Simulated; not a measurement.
Reactions of CH4OSi (`CO[SiH]`).

Isolated molecules relaxed with PBE0-D4/def2-TZVP; ΔE leaves out vibrations. CCSD(T)/CBS adds triple-zeta CCSD(T) − MP2 to the extrapolated MP2 energy (def2 sets, frozen cores). This one scheme is used for every species. Open shells (•) are unrestricted, without spin–orbit coupling. One conformer a species, not always the lowest.

(1) Order these by ΔE at CCSD(T)/CBS, lowest first. (An estimate is asked.)
A. `CO[SiH]` + `CC(C)CO` → `CC(C)[SiH]` + `COCO`
B. `CO[SiH]` + CH₃SH → `CS[SiH]` + CH₃OH
C. `CO[SiH]` → `[CH2]` (triplet) + `O[SiH]`
D. `CO[SiH]` + H₂S → `[SiH]S` + CH₃OH
E. `CO[SiH]` + `CB(O)S` → `CSB(C)O` + `O[SiH]`
F. `CO[SiH]` → `C[O]`• + `[SiH]`•
G. `CO[SiH]` → `[SiH2]` + `C=O`
H. `CO[SiH]` + `OC(O)=CCl` → `CO[Si]Cl` + `C=C(O)O`

Largest T1 diagnostic: 0.034, for `[SiH]`•, so its coupled-cluster energy is less sure.

## Answers

(1) H (-2.29 eV), E (-0.42 eV), B (+0.08 eV), D (+0.17 eV), A (+1.72 eV), G (+2.60 eV), C (+3.99 eV), F (+4.98 eV).

Wall times of runs on species here: PBE0-D4/def2-TZVP vibrational analysis (18 runs), 0.9 s to 3.9 min each. They ran on 2 to 4 threads of various AMD EPYC, Arm Neoverse and Intel Xeon processors (where recorded). Some shared hosts; development build.
